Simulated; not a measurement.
`C=C(F)BC` + H₂Te → `CB[TeH]` + `C=CF` at 500 K and 1 bar (ligand exchange at a B–C bond).

Program: an electronic-structure code. Geometries: PBE0-D4/def2-TZVP. ΔE: electronic, gas phase. CCSD(T)/CBS is the MP2 limit (def2-TZVPP, def2-QZVPP) plus CCSD(T) − MP2 in def2-TZVPP, frozen cores. Elements past krypton have def2 core potentials. For Te outer-core shells are correlated without core-valence functions, which leaves a few kJ/mol of doubt a bond. One conformer a species, not always the lowest.

```
   species  CCSD(T)/CBS energy (Eh)  H − E (kJ/mol)  S (J/(mol·K))
`C=C(F)BC`               -242.32614           262.8          388.1
      H₂Te               -268.91024            48.9          247.6
 `CB[TeH]`               -333.59211           181.3          356.9
    `C=CF`               -177.66469           139.4          282.9
```

H − E and S are ideal-gas, rigid-rotor, harmonic terms from PBE0-D4/def2-TZVP, for one conformer and one mirror image of each species. 1 Eh = 2625.50 kJ/mol, R = 8.31446 J/(mol·K).

By hand: ΔE, ΔH, ΔS and ΔG.

ΔE = (-333.59211) + (-177.66469) − (-242.32614) − (-268.91024) = -0.02042 Eh = -53.6 kJ/mol. Δ(H − E) = 181.3 + 139.4 − 262.8 − 48.9 = 9.0, so ΔH = -44.6 kJ/mol. ΔS = 356.9 + 282.9 − 388.1 − 247.6 = 4.1 J/(mol·K). ΔG = -44.6 − 500 × (4.1)/1000 = -46.6 kJ/mol.

By hand: the equilibrium constant, and the temperature at which ΔG would vanish if ΔH and ΔS stayed fixed.

log₁₀ K = −ΔG/(RT ln 10) = 4.9. ΔH and −TΔS have one sign here, so there is no such temperature.

The number of gas molecules stays the same, so ΔS is small and ΔH decides. A doubt of 5 kJ/mol in ΔE shifts log₁₀ K by 0.5 here. Other conformers and mirror images would add mixing entropy, several J/(mol·K) or more a flexible species. These are equilibria of isolated gas molecules and say nothing of rates. Largest T1 diagnostic: 0.013 (customary marks: 0.02 for closed shells, 0.045 for open ones).

ΔS is within the doubt of such terms, so its sign, and with it that verdict, could turn.

Wall times of runs on species here (3 to 11 atoms): PBE0-D4/def2-TZVPP single point (4 runs), 0.25 to 2.5 s each on 2 to 4 threads; CCSD(T)/def2-QZVPP single point, 3 s on 2 threads; PBE0-D4/def2-TZVP relaxation (4 runs), 1.4 to 15 s each on 2 to 4 threads; MP2/def2-QZVPP single point (3 runs), 5.5 to 15 s each on 2 to 4 threads; CCSD(T)/def2-TZVPP single point (4 runs), 0.75 to 32 s each on 2 to 4 threads; PBE0-D4/def2-TZVP vibrational analysis (4 runs), 1.5 to 81 s each on 2 to 4 threads. The processor was Intel Xeon 6975P-C (where recorded). Some hosts were shared, so the times are rough. The program was a development build.
